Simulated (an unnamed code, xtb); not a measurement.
One start, two levels: Ge(CH3)3(OH), start shape: square pyramidal with the centre at the apex.

```xyz
15

Ge     0.2379     0.7282     0.3834
O     -0.0926     1.4504    -1.2898
H      0.0609     2.4055    -1.3617
C     -1.6967     0.4927     0.2780
H     -1.9328    -0.2360    -0.4975
H     -2.0727     0.1366     1.2371
H     -2.1666     1.4458     0.0353
C      0.0763    -1.1134     1.0092
H     -0.2645    -1.7472     0.1905
H      1.0465    -1.4647     1.3604
H     -0.6434    -1.1581     1.8265
C      1.6627    -0.1168    -0.6486
H      2.6284     0.2608    -0.3127
H      1.6252    -1.1965    -0.5043
H      1.5313     0.1127    -1.7060
```
Charge 0, spin multiplicity 1.

With GFN2-xTB (xtb 6.7.1) the first stationary point (minimum) lies 116.2 kcal/mol below the start; the intended bonds are there, in a shape that is tetrahedral; point group Cs.

### Question
What does PBE0/def2-TZVP, restricted as run in the unnamed code give from the same start?

### Answer
The same connectivity: the first stationary point (minimum) lies 148.3 kcal/mol below the start; the intended bonds are there, in a shape that is tetrahedral; point group Cs.
Bond lengths (Å): Ge1–O2 1.797, Ge1–C4 1.955, Ge1–C8 1.944, Ge1–C12 1.955, O2–H3 0.959, C4–H5 1.091, C4–H6 1.092, C4–H7 1.092, C8–H9 1.091, C8–H10 1.092, C8–H11 1.091, C12–H13 1.092, C12–H14 1.091, C12–H15 1.092; angles (°): O2–Ge1–C4 108.8, O2–Ge1–C8 103.1, O2–Ge1–C12 108.8, C4–Ge1–C8 112.5, C4–Ge1–C12 110.9, C8–Ge1–C12 112.5, Ge1–O2–H3 112.9, Ge1–C4–H5 110.1, Ge1–C4–H6 110.7, Ge1–C4–H7 110.8, H5–C4–H6 108.6, H5–C4–H7 108.5, H6–C4–H7 108.1, Ge1–C8–H9 110.0 (the first ones only).  Bonds are judged by distance (1.2 times the sum of covalent radii, 1.32 for bridging hydrogen, 1.5 where pieces are held stiffly; atoms across a flat four-ring of two O, N, S or halogen bridges, and doubly bridged s-block atoms, are not joined).
